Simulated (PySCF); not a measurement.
Isomers of C4H4F4O2, mass 160.015 u with the commonest isotopes. Method: B3LYP/def2-SVPD in PySCF (dipole) on a GFN2-xTB geometry, gas phase. One conformer each, none proved a minimum here; rigid rotors.

Problem. Order these by radius of gyration √(Σ m r²/M), smallest first.
A. `[F:1][C@@H:2]1[CH2:3][C@@H:4]([F:5])[O:6][C:7]([F:8])([F:9])[O:10]1` with F1–C2–C3–C4 -72°, C2–C3–C4–F5 -170°, C3–C4–O6–C7 57°, C4–O6–C7–F8 -173°
B. `[F:1][CH:2]([F:3])[C@@H:4]1[O:5][C@@H:6]([F:7])[O:8][C@H:9]1[F:10]` with F1–C2–C4–O5 71°, C2–C4–O5–C6 -137°, C4–O5–C6–F7 -89°, O5–C6–O8–C9 -33°, C6–O8–C9–F10 -96°
C. `[F:1][C@@H:2]1[O:3][CH2:4][C@H:5]([C:6]([F:7])([F:8])[F:9])[O:10]1` with F1–C2–O3–C4 -83°, C2–O3–C4–C5 -28°, O3–C4–C5–C6 132°, C4–C5–O10–C2 9°
D. `[CH3:1][O:2]/[C:3](=[CH:4]\[F:5])[O:6][C:7]([F:8])([F:9])[F:10]` with C1–O2–C3–C4 0°, O2–C3–O6–C7 0°
E. `[CH3:1][O:2]/[C:3](=[CH:4]/[F:5])[O:6][C:7]([F:8])([F:9])[F:10]` with C1–O2–C3–C4 1°, O2–C3–O6–C7 -17°

Solution. A (1.919 Å), C (1.960 Å), B (2.038 Å), E (2.130 Å), D (2.182 Å).

Problem. Order these by dipole moment, largest first.
A. `[F:1][C@@H:2]1[CH2:3][C@@H:4]([F:5])[O:6][C:7]([F:8])([F:9])[O:10]1` with F1–C2–C3–C4 -72°, C2–C3–C4–F5 -170°, C3–C4–O6–C7 57°, C4–O6–C7–F8 -173°
B. `[CH3:1][O:2]/[C:3](=[CH:4]/[F:5])[O:6][C:7]([F:8])([F:9])[F:10]` with C1–O2–C3–C4 1°, O2–C3–O6–C7 -17°
C. `[F:1][CH:2]([F:3])[C@@H:4]1[O:5][C@@H:6]([F:7])[O:8][C@H:9]1[F:10]` with F1–C2–C4–O5 71°, C2–C4–O5–C6 -137°, C4–O5–C6–F7 -89°, O5–C6–O8–C9 -33°, C6–O8–C9–F10 -96°
D. `[F:1][C@@H:2]1[O:3][CH2:4][C@H:5]([C:6]([F:7])([F:8])[F:9])[O:10]1` with F1–C2–O3–C4 -83°, C2–O3–C4–C5 -28°, O3–C4–C5–C6 132°, C4–C5–O10–C2 9°
E. `[CH3:1][O:2]/[C:3](=[CH:4]\[F:5])[O:6][C:7]([F:8])([F:9])[F:10]` with C1–O2–C3–C4 0°, O2–C3–O6–C7 0°

Solution. B (4.18 D), A (3.54 D), D (2.74 D), E (2.28 D), C (1.91 D).

Problem. Order these by rotational constant C, largest first.
A. `[F:1][C@@H:2]1[O:3][CH2:4][C@H:5]([C:6]([F:7])([F:8])[F:9])[O:10]1` with F1–C2–O3–C4 -83°, C2–O3–C4–C5 -28°, O3–C4–C5–C6 132°, C4–C5–O10–C2 9°
B. `[F:1][CH:2]([F:3])[C@@H:4]1[O:5][C@@H:6]([F:7])[O:8][C@H:9]1[F:10]` with F1–C2–C4–O5 71°, C2–C4–O5–C6 -137°, C4–O5–C6–F7 -89°, O5–C6–O8–C9 -33°, C6–O8–C9–F10 -96°
C. `[F:1][C@@H:2]1[CH2:3][C@@H:4]([F:5])[O:6][C:7]([F:8])([F:9])[O:10]1` with F1–C2–C3–C4 -72°, C2–C3–C4–F5 -170°, C3–C4–O6–C7 57°, C4–O6–C7–F8 -173°
D. `[CH3:1][O:2]/[C:3](=[CH:4]/[F:5])[O:6][C:7]([F:8])([F:9])[F:10]` with C1–O2–C3–C4 1°, O2–C3–O6–C7 -17°
E. `[CH3:1][O:2]/[C:3](=[CH:4]\[F:5])[O:6][C:7]([F:8])([F:9])[F:10]` with C1–O2–C3–C4 0°, O2–C3–O6–C7 0°

Solution. C (971.5 MHz), A (949.5 MHz), B (851.0 MHz), D (742.5 MHz), E (705.5 MHz).

```json
{"SMILES": "F[C@@H]1OC[C@H](C(F)(F)F)O1", "point group": "C1", "Ia (u·Å²)": "205.08", "Ib (u·Å²)": "491.48", "Ic (u·Å²)": "532.28", "κ": "-0.90", "μa (D)": "0.61", "μb (D)": "2.43", "μc (D)": "1.11"}
{"SMILES": "FC(F)[C@@H]1O[C@@H](F)O[C@H]1F", "point group": "C1", "Ia (u·Å²)": "217.35", "Ib (u·Å²)": "517.41", "Ic (u·Å²)": "593.88", "κ": "-0.83", "μa (D)": "1.09", "μb (D)": "1.54", "μc (D)": "0.32"}
{"SMILES": "CO/C(=C\\F)OC(F)(F)F", "point group": "Cs", "Ia (u·Å²)": "192.08", "Ib (u·Å²)": "614.60", "Ic (u·Å²)": "716.35", "κ": "-0.88", "μa (D)": "2.15", "μb (D)": "0.75", "μc (D)": "0.00"}
{"SMILES": "F[C@@H]1C[C@@H](F)OC(F)(F)O1", "point group": "C1", "Ia (u·Å²)": "294.86", "Ib (u·Å²)": "363.28", "Ic (u·Å²)": "520.18", "κ": "0.13", "μa (D)": "2.34", "μb (D)": "2.30", "μc (D)": "1.33"}
{"SMILES": "CO/C(=C/F)OC(F)(F)F", "point group": "C1", "Ia (u·Å²)": "274.58", "Ib (u·Å²)": "496.95", "Ic (u·Å²)": "680.68", "κ": "-0.50", "μa (D)": "2.99", "μb (D)": "2.92", "μc (D)": "0.13"}
```

Run times: 5 timed runs behind this (TDDFT B3LYP/def2-SVPD; inputs of 14 atoms) took 1.7 to 2.2 min of wall time each (median 1.8 min), on one thread of Arm Neoverse N1. The hosts were shared with other jobs.
